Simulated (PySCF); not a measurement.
Precursor series Zr NH2-OCH3. Gas-phase values, no solvent. One relaxed conformer stands for each flexible species; it need not be the lowest. In the def2 sets, heavy atoms carry core potentials. All members: neutral, multiplicity 1. Level: TPSSh-D3(BJ)/def2-TZVP // PBE-D3(BJ)/def2-SVP (PySCF), beside PBE-D3(BJ)/def2-TZVP // PBE-D3(BJ)/def2-SVP (PySCF) at the same geometries.  Orbital energies are measured against the vacuum level.

| species | LUMO, PBE (eV) | LUMO, TPSSh-D3(BJ) (eV) |
|---|---|---|
| [Zr(NH2)2(OCH3)2] | -0.93 | -0.45 |
| [Zr(NH2)4] | -0.84 | -0.35 |
| [Zr(NH2)3(OCH3)] | -0.68 | withheld |
| [Zr(NH2)(OCH3)3] | -0.65 | -0.18 |
| [Zr(OCH3)4] | -0.54 | -0.08 |

Q: Fit y = a + b·x, y being the LUMO at the first level, to the 4 complete rows by least squares, with x = the PBE value in eV. Give a, b and the rms residual, and predict the withheld value.

A: Means of the 4 rows: x̄ = -0.74, ȳ = -0.265 eV. Σ(x − x̄)² = 0.0942 and Σ(x − x̄)(y − ȳ) = 0.0883, so b = 0.937 and a = ȳ − b·x̄ = 0.428 eV. The rms residual is 0.006 eV. At x = -0.68 the line gives -0.21 eV. The run for [Zr(NH2)3(OCH3)] gave -0.22 eV, so the line is off by 0.01 eV, within twice the rms residual.

Codes: PySCF.
